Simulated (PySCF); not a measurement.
An unknown is described by computed data only.

Elements present: C, Cl, H, O and Si. Monoisotopic mass: 166.0037 u.

| Quantity | Value |
| --- | --- |
| 13C NMR | chemical shifts (computed TMS as zero) by class: 56.5 (1 C), 36.5 (2 C), 16.4 (1 C) ppm [GIAO PBE0/pcSseg-1] |
| Dipole | 1.77 D [PBE0/pcSseg-1] |
| NMR, other nuclei | isotropic shieldings of nuclei other than C and H, by class: 339 (1 O), 379 (1 Si), 391 (1 Si), 743 (1 Cl) ppm [GIAO PBE0/pcSseg-1] |
| Rotational structure | rotational constants A, B, C: 1.515, 0.800, 0.579 GHz [GFN2-xTB] |
| 1H NMR | chemical shifts (computed TMS as zero) by class: 5.43 (3 H), 4.96 (2 H), 4.53 (1 H), 2.68 (2 H), 2.39 (2 H), 1.32 (1 H) ppm [GIAO PBE0/pcSseg-1] |

Gas-phase values; electronic properties from PySCF, density fitting. Levels stand in brackets. One conformer (not necessarily the lowest) at the GFN2-xTB geometry, without solvent, vibrations or thermal averaging. GFN2-xTB frequencies show an imaginary mode (53i cm⁻¹), so this geometry is no minimum at that level. Each NMR value is the plain mean over a class of atoms that symmetry, rotation or inversion makes alike.

Q: Which formula fits the mass and the elements?

A: C4H11ClOSi2 (calculated 166.0037). No other formula that holds each of these elements comes within 0.0003 u with a fitting electron parity and a possible valence count.

Q: Propose a structure and show how it fits.

A: Numbering: `[SiH3:1][O:2][SiH2:3][C@H:4]1[CH2:5][C@@H:6]([Cl:7])[CH2:8]1`. Its formula, C4H11ClOSi2, gives 1 degree of unsaturation: 1 ring and 0 π bonds in the structure found. 4 carbons fall into 3 classes; from least to most shielded: sp3 C–Cl carbon [C6] (56.5 ppm), four-membered-ring carbon [C5/C8] (36.5 ppm, 2 C), ring sp3 carbon bound to silicon [C4] (16.4 ppm). Hydrogen classes from least to most shielded: 3 H on an oxygen-bound silicon, Si1 (5.43 ppm), 2 H on an oxygen-bound silicon, Si3 (4.96 ppm), 1 H on an sp3 C–Cl carbon, C6 (4.53 ppm), 2 H on 2 four-membered-ring carbons, C5/C8 (2.68 ppm), 2 H on 2 four-membered-ring carbons, C5/C8 (2.39 ppm), 1 H on an sp3 carbon bound to silicon, C4 (1.32 ppm). The other shieldings belong to: 339 ppm, siloxane oxygen [O2]; 379 ppm, oxygen-bound silicon [Si3]; 391 ppm, oxygen-bound silicon [Si1]; 743 ppm, alkyl chlorine [Cl7]. By its constants the optimised geometry is an asymmetric top. Structure: `[C@H]1(C[C@@H](C1)[SiH2]O[SiH3])Cl`. Computed isomers that give other values at the same levels: `O=C(CC[SiH3])C[SiH2]Cl` (13C chemical shifts (computed TMS as zero) by class: 219.1 (1 C), 47.6 (1 C), 39.4 (1 C), 4.4 (1 C) ppm); `C=C(Cl)CC[SiH2][SiH2]O` (13C chemical shifts (computed TMS as zero) by class: 154.8 (1 C), 122.9 (1 C), 40.4 (1 C), 10.1 (1 C) ppm); `CO[SiH2]/C=C(\C)[SiH2]Cl` (13C chemical shifts (computed TMS as zero) by class: 168.2 (1 C), 144.3 (1 C), 53.7 (1 C), 25.5 (1 C) ppm). The assignments are read from this structure; whether some other isomer fits the data as well wasn't checked.

Conformer computed: `[SiH3:1][O:2][SiH2:3][C@H:4]1[CH2:5][C@@H:6]([Cl:7])[CH2:8]1`: O2–Si3–C4–C5 -52°.

Run times: 4 timed runs behind this (PBE0/pcSseg-1 NMR shielding; inputs of 19 atoms) took 44 to 79 s of wall time each, on one thread of Arm Neoverse N1 or Arm Neoverse V1. The hosts were shared with other jobs.
